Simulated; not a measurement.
input.yaml

```yaml
crystal:
  periodic: [false, false, false]
  atoms:
    - { symbol: B, position_ang: [0.0, 0.0, 0.0] }
    - { symbol: H, position_ang: [0.0, 0.0, 1.54] }
    - { symbol: "N", position_ang: [1.3423, 0.0, -0.775] }
    - { symbol: H, position_ang: [1.8089, -0.9179, -1.0268] }
    - { symbol: H, position_ang: [1.7937, 0.9179, -1.0532] }
    - { symbol: H, position_ang: [-1.0305, 0.0, -0.595] }
    - { symbol: "N", position_ang: [0.0829, 1.7537, 0.5833] }
    - { symbol: H, position_ang: [0.4765, 1.9752, 1.5423] }
    - { symbol: C, position_ang: [-0.397, 2.8399, -0.283] }
    - { symbol: H, position_ang: [-0.6674, 2.4284, -1.2779] }
    - { symbol: H, position_ang: [-1.2899, 3.3132, 0.1762] }
    - { symbol: H, position_ang: [0.4035, 3.5996, -0.4026] }
    - { symbol: H, position_ang: [0.0424, 0.8968, 1.5631] }
basis:
  gaussian: { orbitals: def2-SVP }
hamiltonian:
  xc: b3lyp
relax:
  f_tol: 0.15
  max_steps: 25
  restrain:
    - { distance: [0, 6], at: 1.55, k: 30.0 }
    - { distance: [12, 1], at: 0.66, k: 30.0 }
    - { distance: [0, 1], at: 2.39, k: 30.0 }
    - { distance: [12, 6], at: 2.26, k: 30.0 }
output:
  orbitals: {}
```

Launched with:

```bash
$ dft run input.yaml --threads 2 --pin off --max-ram 3072MiB --backend cpu --events-out ev --progress --plain --runs-dir out
```

Hardware: 2 threads of Arm Neoverse N1 (shared host).

Question: Roughly how long does this run take, and how much memory?

Answer: 58 s, with a peak of 0.2 GiB, for 14 ionic steps.
